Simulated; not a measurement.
Values are calculated unless marked as measured or tabulated.
All-electron atom: Sg IV in [Rn] 5f14 6d3. Level of theory: non-relativistic Kohn-Sham, r2SCAN, spin-polarised, spherical densities, point nucleus; open shells are filled with parallel spins first (spin-orbit coupling, left out, can overturn this in heavy ions); meta-GGA in the generalised Kohn-Sham scheme; relativity is left out, which matters for an element this heavy (a radial shooting solver on a logarithmic mesh with Libxc functionals).

Normalised radial functions P(r) = r R(r), r in bohr:

| r | 5f up |
|---|---|
| 0.001169 | 0.0000 |
| 0.001572 | 0.0000 |
| 0.00213 | 0.0000 |
| 0.002887 | 0.0000 |
| 0.003882 | 0.0000 |
| 0.005261 | 0.0000 |
| 0.00713 | 0.0001 |
| 0.009585 | 0.0003 |
| 0.01299 | 0.0008 |
| 0.01747 | 0.0024 |
| 0.02367 | 0.0069 |
| 0.03208 | 0.0189 |
| 0.04313 | 0.0473 |
| 0.05845 | 0.1113 |
| 0.07922 | 0.2335 |
| 0.1065 | 0.4156 |
| 0.1444 | 0.6144 |
| 0.1941 | 0.6761 |
| 0.263 | 0.4174 |
| 0.3565 | -0.2009 |
| 0.4793 | -0.8786 |
| 0.6495 | -1.2248 |
| 0.8733 | -1.0799 |
| 1.184 | -0.6803 |
| 1.604 | -0.3168 |
| 2.157 | -0.1092 |
| 2.923 | -0.0238 |
| 3.961 | -0.0028 |
| 5.325 | -0.0002 |

5f up: eigenvalue -71.570 eV, 1 radial node at r = 0.327 bohr, <r> = 0.816 bohr, 90 % of the charge inside 1.25 bohr.

The calculation behind this took 0.24 s of wall time on one thread (processor not recorded).
